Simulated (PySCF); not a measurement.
Levels of Pa⁷²⁺ from EOM-EA-GCCSD

Reference: closed-shell Pa⁷³⁺, [Ar]; one electron is added. Calculated with PySCF 2.14, two-component X2C-1e with screened spin-orbit coupling, an even-tempered Gaussian basis (17 s from 9.7 bohr⁻², ratio 2.6; 15 p from 13 bohr⁻², ratio 2.6; 5 d from 13 bohr⁻², ratio 2.8; 3 f from 190 bohr⁻², ratio 2.8); frozen [Ne]; the 64 highest virtual spinors dropped; of the others 54 kept and the rest restored at second order. No Breit or QED terms. Binding energies in eV.

```json
{"level": "3d3/2", "Koopmans": "8954.6", "second order": "8956.0", "EOM-CCSD": "8955.8"}
{"level": "3d5/2", "Koopmans": "8756.1", "second order": "8757.2", "EOM-CCSD": "8756.9"}
```

For comparison, the ionisation energy of Pa⁷²⁺ is 8960 ± 70 eV (theoretical estimate listed by NIST; NIST Atomic Spectra Database, ionization energies).

Only part of the computed levels is shown.
